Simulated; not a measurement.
Yb III, 68 electrons, occupied as [Xe] 4f12 6s2 (not the ground configuration). Method: scalar-relativistic Kohn-Sham, PW91, spin-polarised, spherical densities, point nucleus; open shells are filled with parallel spins first (spin-orbit coupling, left out, can overturn this in heavy ions); computed with a radial shooting solver on a logarithmic mesh with Libxc functionals.

X-ray form factor f0, the Fourier transform of the density (f0(0) = 68):

sin(theta)/lambda (1/angstrom)  f0 (electrons)
0.05                                    67.126
0.1                                     64.832
0.15                                    61.784
0.2                                     58.493
0.25                                    55.183
0.3                                     51.928
0.4                                     45.778
0.5                                     40.391
0.6                                     35.840
0.8                                     28.710
1                                       23.533
1.25                                    19.208
1.5                                     16.513
2                                       13.013

The run behind this took 0.27 s of wall time on one thread (processor not recorded).
